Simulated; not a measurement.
All-electron atom: the californium ion Cf30+ in [Xe] 4f12 6s2 (not the ground configuration).

Calculated with a radial shooting solver on a logarithmic mesh with Libxc functionals: scalar-relativistic Kohn-Sham, BLYP, spin-unpolarised, spherical densities, finite nucleus; Fermi nuclear charge, rms radius 5.84 fm (estimated from 0.836 A^(1/3) + 0.57 fm).

Energy parts (hartree):
part                       energy
total                 -32484.8907
kinetic                39366.9140
electron-nucleus      -80913.5910
Hartree                 9553.0584
exchange-correlation    -491.2721

Orbitals (lengths in bohr, moments of r in powers of bohr):
orbital,occ.,eigenvalue (hartree),<r>
1s,2,-5014.307,0.01240
2s,2,-989.4585,0.05199
2p,6,-809.4035,0.04935
3s,2,-280.4595,0.1342
3p,6,-231.1444,0.1398
3d,10,-192.5116,0.1275
4s,2,-97.95980,0.2858
4p,6,-81.61456,0.3090
4d,10,-66.75966,0.3168
4f,12,-51.83094,0.3024
5s,2,-44.39370,0.5487
5p,6,-38.43610,0.5993
6s,2,-25.28554,0.9241

The highest occupied level is 6s at -688.05 eV. The density falls to 0.001 e/bohr^3 at r = 1.76 bohr. The electron density at the nucleus is 1.151e+07 e/bohr^3 (large components only). Summed over all electrons, <r^2> = 8.616 bohr^2, which gives a Langevin (diamagnetic) susceptibility term of -6.82 x 10^-6 cm^3/mol.

Run time: the calculation behind this took 0.13 s on one thread (processor not recorded).
